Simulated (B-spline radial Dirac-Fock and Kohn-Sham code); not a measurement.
# Elastic scattering of 135 keV electrons by atomic darmstadtium

These are calculated numbers from a radial B-spline solver; the model is relativistic (Dirac) partial waves in the static field of the Dirac-Fock atom with Furness-McCarthy exchange, without polarisation or absorption potentials.

Input of the calculation (task.json; shells as n, l, electrons):

```json
{"items": [{
  "Z": 110,
  "q": 0,
  "cfg": [[1, 0, 2], [2, 0, 2], [2, 1, 6], [3, 0, 2], [3, 1, 6], [3, 2, 10], [4, 0, 2], [4, 1, 6], [4, 2, 10], [4, 3, 14], [5, 0, 2], [5, 1, 6], [5, 2, 10], [5, 3, 14], [6, 0, 2], [6, 1, 6], [6, 2, 9], [7, 0, 1]],
  "A": 282,
  "rrms": 6.0522,
  "do": "elastic",
  "energies": [[135000.0, 0]],
  "theta": [5, 10, 15, 20, 25, 30, 35, 40, 45, 50, 55, 60, 65, 70, 75, 80, 85, 90, 95, 100, 105, 110, 115, 120, 125, 130, 135, 140, 145, 150, 155, 160, 165, 170, 175]
}]}
```

Run with: `python xray2_run.py task.json out`

| θ (°) | dσ/dΩ (Å²/sr) | Sherman function |
| --- | --- | --- |
| 5 | 0.758 | 0.000 |
| 10 | 0.0799 | 0.000 |
| 15 | 0.0210 | -0.003 |
| 20 | 0.00766 | -0.003 |
| 25 | 0.00340 | 0.005 |
| 30 | 0.00173 | 0.024 |
| 35 | 0.000976 | 0.053 |
| 40 | 0.000599 | 0.090 |
| 45 | 0.000397 | 0.125 |
| 50 | 0.000283 | 0.146 |
| 55 | 0.000215 | 0.146 |
| 60 | 0.000172 | 0.121 |
| 65 | 0.000144 | 0.073 |
| 70 | 0.000124 | 0.005 |
| 75 | 0.000109 | -0.075 |
| 80 | 9.76e-05 | -0.162 |
| 85 | 8.86e-05 | -0.252 |
| 90 | 8.12e-05 | -0.340 |
| 95 | 7.50e-05 | -0.423 |
| 100 | 6.98e-05 | -0.499 |
| 105 | 6.53e-05 | -0.566 |
| 110 | 6.14e-05 | -0.620 |
| 115 | 5.80e-05 | -0.661 |
| 120 | 5.52e-05 | -0.689 |
| 125 | 5.27e-05 | -0.701 |
| 130 | 5.05e-05 | -0.697 |
| 135 | 4.87e-05 | -0.679 |
| 140 | 4.72e-05 | -0.645 |
| 145 | 4.59e-05 | -0.598 |
| 150 | 4.48e-05 | -0.538 |
| 155 | 4.39e-05 | -0.466 |
| 160 | 4.32e-05 | -0.385 |
| 165 | 4.27e-05 | -0.296 |
| 170 | 4.23e-05 | -0.201 |
| 175 | 4.21e-05 | -0.101 |

The total elastic cross section is 0.268 Å², the first transport cross section 0.00165 Å² and the second, weighted with (3/2) sin²θ, 0.00335 Å². The mean deflection is ⟨1 − cos θ⟩ = 0.00617, and 0.13 % of the collisions scatter beyond 90°.
